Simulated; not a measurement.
Reaction (redistribution): `C=[CH][AlH][CH3]` + `O[SiH2]N[SiH2]Cl` → `C=[CH][AlH][Cl]` + `C[SiH2]N[SiH2]O`

Program: an electronic-structure code. Geometries: PBE0-D4/def2-TZVP. ΔE: electronic, gas phase. CBS: MP2 limit from def2 TZ/QZ plus the TZ coupled-cluster correction, frozen cores. DFT in def2-TZVPP. One conformer a species, not always the lowest.

(1) Is it downhill or uphill in electronic energy at CCSD(T)/CBS, and by how much? (An estimate is asked.)

(2) What do these levels give: B2PLYP, MP2/def2-TZVPP, SCS-MP2/def2-TZVPP, CCSD/def2-TZVPP, CCSD(T)/def2-TZVPP, MP2/def2-QZVPP? (Estimate.)

Largest T1 diagnostic among the species: 0.011.

Answers

(1) The calculation gave: Downhill: ΔE = -15.7 kcal/mol.

(2) Computed: B2PLYP -15.7, MP2/def2-TZVPP -15.8, SCS-MP2/def2-TZVPP -15.9, CCSD/def2-TZVPP -16.1, CCSD(T)/def2-TZVPP -15.9, MP2/def2-QZVPP -15.6 kcal/mol.

In def2-TZVPP, CCSD(T) changes the Hartree–Fock value by +1.2 kcal/mol (the triples alone add +0.2 kcal/mol) and MP2 changes it by +1.3 kcal/mol.

Wall times of runs on species here: PBE0-D4/def2-TZVP vibrational analysis (2 runs), 2.1 to 2.9 min each. They ran on 2 threads (processor not recorded). Development build of the program.
